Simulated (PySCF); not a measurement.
## How the electrostatic solvation energy scales with the dielectric constant

System: GeSe (SMILES [Ge]=[Se]), singlet, geometry from GFN2-xTB. Level: M062X/6-31G (PySCF). Sums are taken with unrounded values, so a last digit can differ.

IEF-PCM at a fixed geometry gives E(solvent) - E(gas) = -3.61 kcal/mol in methanol (ε = 32.613). Other solvents: dichloromethane (ε = 8.93), chloroform (ε = 4.7113).

Question: Estimate the other solvents by scaling with f(ε) = (ε - 1)/(2ε + 1) (Onsager, for a dipole).

Answer: f = 0.4774 for methanol; each estimate is -3.61 × f(ε)/0.4774.
| solvent | f(ε) | estimate (kcal/mol) | IEF-PCM run (kcal/mol) |
|---|---|---|---|
| dichloromethane | 0.4205 | -3.18 | -3.07 |
| chloroform | 0.3561 | -2.69 | -2.51 |
The scaling leaves out higher multipoles, the cavity's shape and the solute's polarisation. Cavity and dispersion terms are in neither column.
